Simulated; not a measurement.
Ionisation ladder of dysprosium, from Dy I to Dy XXII. Each ion is in the ground configuration listed by NIST, and IE = E(next ion) - E(this ion). Calculated with a radial shooting solver on a logarithmic mesh with Libxc functionals: Dirac Kohn-Sham, exchange-only PBE, spin-unpolarised, spherical densities, finite nucleus; open shells fill j = l - 1/2 first; Fermi nuclear charge, rms radius 5.2218 fm.

species	configuration	E (hartree)	IE, Delta-SCF (eV)	-e(HOMO) (eV)	HOMO	<r> HOMO (bohr)	IE, NIST (eV)	kind	error (eV)
Dy I	[Xe] 4f10 6s2	-12163.4243	5.682	1.594	4f7/2	0.903	5.939	exp.	-0.257
Dy II	[Xe] 4f10 6s1	-12163.2154	11.318	7.894	4f7/2	0.893	11.65	semi-emp.	-0.329
Dy III	[Xe] 4f10	-12162.7995	23.760	15.366	4f7/2	0.884	22.89	semi-emp.	+0.870
Dy IV	[Xe] 4f9	-12161.9263	42.564	32.697	4f7/2	0.815	41.2	semi-emp.	+1.334
Dy V	[Xe] 4f8	-12160.3621	73.626	52.844	4f7/2	0.769	-		-
Dy VI	[Kr] 4d10 4f8 5s2 5p5	-12157.6564	88.717	69.360	4f7/2	0.757	93	theory	-4.283
Dy VII	[Kr] 4d10 4f8 5s2 5p4	-12154.3961	113.96	86.621	4f7/2	0.747	110	theory	+4.0
Dy VIII	[Kr] 4d10 4f9 5s2 5p2	-12150.2083	110.73	98.590	4f7/2	0.759	127	theory	-16.3
Dy IX	[Kr] 4d10 4f8 5s2 5p2	-12146.1392	144.15	123.18	4f7/2	0.727	152	theory	-7.9
Dy X	[Kr] 4d10 4f8 5s2 5p1	-12140.8419	161.76	142.99	4f7/2	0.717	170	theory	-8.2
Dy XI	[Kr] 4d10 4f8 5s2	-12134.8974	177.38	163.40	4f7/2	0.707	192	theory	-14.6
Dy XII	[Kr] 4d10 4f7 5s2	-12128.3790	206.40	191.62	4f7/2	0.682	224	theory	-17.6
Dy XIII	[Kr] 4d10 4f6 5s2	-12120.7939	250.17	222.69	4f5/2	0.656	259	theory	-8.8
Dy XIV	[Kr] 4d10 4f6 5s1	-12111.6004	258.66	246.18	4f5/2	0.648	279	theory	-20.3
Dy XV	[Kr] 4d10 4f4 5s2	-12102.0948	298.54	287.10	4f5/2	0.618	300	theory	-1.5
Dy XVI	[Kr] 4d10 4f5	-12091.1238	320.22	303.15	4f5/2	0.623	332	theory	-11.8
Dy XVII	[Kr] 4d10 4f4	-12079.3558	355.27	337.52	4f5/2	0.607	366	theory	-10.7
Dy XVIII	[Kr] 4d10 4f3	-12066.2999	391.63	373.24	4f5/2	0.592	399	theory	-7.4
Dy XIX	[Kr] 4d10 4f2	-12051.9076	429.27	410.24	4f5/2	0.578	431	theory	-1.7
Dy XX	[Kr] 4d10 4f1	-12036.1321	468.15	448.51	4f5/2	0.565	465	theory	+3.3
Dy XXI	[Kr] 4d10	-12018.9279	662.55	642.61	4d5/2	0.553	664	theory	-1.5
Dy XXII	[Kr] 4d9	-11994.5797	702.87	682.60	4d5/2	0.547	702	theory	+0.9

Reference values: NIST Atomic Spectra Database (exp. = measured, semi-emp. = semi-empirical, theory = theoretical value adopted there). Errors are taken from the NIST values before rounding. The ionisation energy per charge of the ion left behind rises most, in proportion, at Dy III ([Xe] 4f10), from 5.659 to 7.920 eV. Against the entries that are not theoretical the mean signed error is 0.0 % and the largest -4.3 %. Spin polarisation and multiplet splitting are left out, so open shells lie too high by an amount that depends on their filling. Where the value falls from one ion to the next, the NIST configurations are not the lowest of this model.

Beside tabulated values, note that spin-unpolarised runs miss the spin-polarisation part of the exchange energy of open shells. No tabulated value is given for the 4+ ions of Nd, Pm and Eu to Yb, where it belongs to another shell than the one emptied here.

Run times: 23 timed runs behind this took 0.1 to 3.5 s of wall time each (median 0.14 s), on one thread (processor not recorded).
